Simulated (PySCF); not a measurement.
The scaffold allenyl-X carries different groups X. Gas-phase values, no solvent. One relaxed conformer stands for each flexible species; it need not be the lowest. Strings in code marks are SMILES.

Calculation: ωB97X-D3(BJ)/def2-TZVP // PBE0-D3(BJ)/def2-TZVP (PySCF 2.14.0). All candidates: neutral, multiplicity 1. Delta-SCF ions had no search for a lower state. Excitations are Tamm–Dancoff values on a coarser integration grid. The basis has no diffuse functions, so Rydberg states are missing or too high.

```yaml
T1 excitation (TDA): 3.85 eV
vertical ionisation energy (Delta-SCF): 9.18 eV
S1 excitation (TDA): 4.37 eV
```

Q: Identify which member has these values.
(A) `C=C=CI`
(B) `C=C=CC#N`
(C) `C=C=CBr`
(D) `C=C=CC=S`

A: A, `C=C=CI`. The others give `C=C=CC#N`: 4.19 eV, 10.47 eV, 5.81 eV; `C=C=CC=S`: 1.96 eV, 8.57 eV, 2.42 eV; `C=C=CBr`: 4.47 eV, 9.56 eV, 4.93 eV
